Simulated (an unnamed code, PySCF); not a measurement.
ethylene glycol (C₂H₆O₂), singlet, at a GFN2-xTB geometry. Base run: CASSCF(2,3)/STO-3G (PySCF).

The PySCF input:
```python
from pyscf import gto, scf, mcscf
import numpy

mol = gto.Mole()
mol.atom = '''
    O     1.384809   -0.517034    0.019250
    C     0.635935    0.662577   -0.204111
    C    -0.809625    0.239536   -0.469119
    O    -1.376895   -0.389674    0.648036
    H     2.300861   -0.283917    0.196144
    H     0.670049    1.312065    0.680837
    H     1.022253    1.215379   -1.070379
    H    -1.422416    1.117698   -0.681426
    H    -0.824646   -0.431236   -1.339736
    H    -0.767273   -1.089004    0.915651
'''
mol.basis = 'sto-3g'
mol.charge = 0
mol.spin = 0
mol.verbose = 4
mol.build()

mf = scf.RHF(mol)
mf.kernel()
mc = mcscf.CASSCF(mf, 3, 2)
mc.fix_spin_(ss=0.0)
mc.kernel()
occ = numpy.linalg.eigvalsh(mc.fcisolver.make_rdm1(mc.ci, mc.ncas, mc.nelecas))[::-1]
ss = mc.fcisolver.spin_square(mc.ci, mc.ncas, mc.nelecas)[0]
print('natural occupations', occ.round(4), ' <S^2>', round(ss, 4))
```

Programs used: unnamed code, PySCF; a row that names a program was run with it.

The base run was repeated with changes; each row names its change, and settings that it needs were set with it.

```
change                                                ΔE vs base (mEh)                           natural occupations  <S^2> of the state
----------------------------------------------------  ----------------  --------------------------------------------  ------------------
base                                                             0.000                                1.98 0.02 0.00                0.00
fix_spin_ = off                                                  0.000                                1.98 0.02 0.00                0.00
code = unnamed; correction = SC-NEVPT2, all electrons            -153.0                                             -                   -
active space = 4 electrons, 3 orbitals                          -1.087                                2.00 1.98 0.02                0.00
active space = 10 electrons, 9 orbitals                        -61.850  2.00 1.98 1.98 1.97 1.97 0.03 0.03 0.02 0.02                0.00
conv_tol = 1e-5                                                  0.008                                1.98 0.02 0.00                0.00
orbitals = fixed (CASCI)                                        18.975                                2.00 0.00 0.00                0.00
start = MP2 natural orbitals                                    -0.196                                1.98 0.02 0.00                0.00
active space = 6 electrons, 6 orbitals                         -36.429                 1.98 1.98 1.97 0.03 0.02 0.02                0.00
correction = SC-NEVPT2                                          -152.9                                1.98 0.02 0.00                0.00
orbitals = fixed (CASCI); correction = SC-NEVPT2                -148.2                                2.00 0.00 0.00                0.00
```

Active orbitals are taken around the Fermi level unless the row says otherwise; CASSCF can end in different local minima, and two programs can end on different orbitals. State-averaged rows give the lowest state.

The unnamed code warned in this series: other orbitals give a lower active-space energy.
